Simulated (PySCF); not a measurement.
**Basis and Hamiltonian dependence of the ionisation energy of Po**

Po [Xe] 4f14 5d10 6s2 6p4 (3P) → Po⁺ [Xe] 4f14 5d10 6s2 6p3 (4S). Calculated with PySCF 2.14 from differences of total energies of unrestricted determinants, without spin-orbit coupling. Values in eV.

| basis | Hamiltonian | functions | UHF | PBE | PBE0 | MP2 (valence) | CCSD(T) (valence) | CCSD(T) (valence and next inner shell) |
| --- | --- | --- | --- | --- | --- | --- | --- | --- |
| def2-SVP with the def2 core potential (60 electrons) | ECP | 26 | 7.232 | 8.245 | 8.242 | 7.635 | 7.684 | n/a |
| aug-cc-pVDZ-PP with ECP60MDF | ECP | 32 | 7.237 | 8.275 | 8.258 | 7.670 | 7.740 | n/a |
| aug-cc-pwCVDZ-PP with ECP60MDF | ECP | 48 | 7.238 | 8.283 | 8.265 | 7.687 | n/a | 7.814 |
| def2-TZVP with the def2 core potential (60 electrons) | ECP | 50 | 7.259 | n/a | 8.284 | 7.865 | 8.010 | n/a |
| aug-cc-pVTZ-PP with ECP60MDF | ECP | 55 | 7.266 | 8.303 | 8.284 | 7.899 | 8.049 | n/a |
| x2c-TZVPPall | spin-free X2C | 83 | 7.287 | 8.321 | 8.309 | 7.894 | 8.037 | 8.100 |
| aug-cc-pVTZ-DK3 | spin-free X2C | 84 | 7.270 | 8.311 | 8.291 | 7.903 | 8.053 | n/a |
| def2-QZVPPD with the def2 core potential (60 electrons) | ECP | 91 | 7.266 | 8.309 | 8.287 | 7.983 | 8.141 | n/a |
| ANO-RCC-VTZP | spin-free X2C | 93 | 7.296 | 8.342 | 8.322 | 7.953 | 8.103 | 8.231 |
| aug-cc-pwCVTZ-PP with ECP60MDF | ECP | 96 | 7.270 | 8.314 | 8.292 | 7.922 | 8.076 | n/a |
| aug-cc-pVQZ-PP with one added diffuse shell each of s, p, d, f, g type with ECP60MDF | ECP | 117 | 7.265 | 8.308 | 8.287 | 7.997 | n/a | n/a |
| aug-cc-pVQZ-DK3 | spin-free X2C | 118 | 7.278 | n/a | n/a | 8.008 | 8.163 | n/a |
| aug-cc-pwCVTZ-DK3 | spin-free X2C | 125 | 7.280 | 8.327 | 8.306 | 7.935 | 8.087 | n/a |
| aug-cc-pwCVTZ-DK3 with one added diffuse shell each of s, d, f type | spin-free X2C | 138 | 7.280 | 8.327 | 8.306 | 7.935 | n/a | n/a |

Extrapolation of CCSD(T) (valence) from aug-cc-pVTZ-DK3 and aug-cc-pVQZ-DK3: the correlation parts are 0.783 and 0.885 eV; with the X⁻³ form and unrounded values, (4³ × 0.885 − 3³ × 0.783)/(4³ − 3³) = 0.959 eV, and adding the Hartree-Fock value 7.278 eV of the larger basis gives 8.238 eV.

Frozen in the all-electron rows: valence: [Xe] 4f14 5d10; valence and next inner shell: [Kr] 4d10 4f14; with a core potential, the same shells as far as they lie outside it.

Spin-orbit coupling is strong in these open shells (close to jj coupling), so the scalar numbers refer to model states.

Between the lowest levels the reference is 8.418 eV (measured; NIST Atomic Spectra Database, ionization energies); it includes spin-orbit coupling, which these numbers lack.
